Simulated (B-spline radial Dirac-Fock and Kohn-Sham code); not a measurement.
**Conversion-electron coefficients: Sg, 1000 keV**

Z = 106 (seaborgium), transition energy 1000 keV. Method: a Dirac-Hartree-Slater potential of the neutral atom with a Latter tail (no hole, which puts coefficients of high multipoles low close above an edge), finite nucleus with surface currents. Computed with an atomic code on a B-spline grid. Subshells that would emit electrons below 1 keV are left out.

Input file task.json (cfg lists n, l and occupation; rrms is the nuclear radius in fm):

```json
{"items": [{
  "Z": 106,
  "q": 0,
  "cfg": [[1, 0, 2], [2, 0, 2], [2, 1, 6], [3, 0, 2], [3, 1, 6], [3, 2, 10], [4, 0, 2], [4, 1, 6], [4, 2, 10], [4, 3, 14], [5, 0, 2], [5, 1, 6], [5, 2, 10], [5, 3, 14], [6, 0, 2], [6, 1, 6], [6, 2, 4], [7, 0, 2]],
  "A": 269,
  "rrms": 5.9666,
  "do": "conversion",
  "gamma": [1000],
  "edges": {"K": 165705.42, "L1": 32891.52, "L2": 32000.61, "L3": 23958.97, "M1": 8699.21, "M2": 8263.69, "M3": 6339.07, "M4": 5644.81, "M5": 5292.63, "N1": 2413.63, "N2": 2202.87, "N3": 1664.25, "N4": 1330.63, "N5": 1238.29, "N6": 797.77, "N7": 771.04, "O1": 590.79, "O2": 499.12, "O3": 351.33, "O4": 216.27, "O5": 194.6, "P1": 96.06, "P2": 65.76}
}]}
```

Command: `python xray2_run.py task.json out`

```
subshell  electron energy (keV)        E1        E2        E3        E5        M2
       K                 834.29   0.00512    0.0168    0.0371     0.117     0.195
      L1                 967.11  0.000824   0.00357    0.0104    0.0548    0.0458
      L2                 968.00  0.000166   0.00254    0.0121     0.101   0.00980
      L3                 976.04  4.45e-05  0.000248  0.000751   0.00667  0.000575
      M1                 991.30  0.000196  0.000894   0.00274    0.0157    0.0116
      M2                 991.74  4.46e-05  0.000711   0.00346    0.0304   0.00278
      M3                 993.66  1.30e-05  7.55e-05  0.000232   0.00216  0.000179
      M4                 994.36  1.73e-07  1.21e-06  4.38e-06  0.000279  3.46e-06
      M5                 994.71  2.35e-07  5.37e-07  1.91e-06  3.86e-05  4.13e-07
   total                          0.00651    0.0255    0.0694     0.348     0.272
```

Q: For a pure E2 transition, what fraction of decays emits a photon?

A: 1/(1 + α) = 0.975 with the total α = 0.0255; the total includes the outer subshells that are not listed.
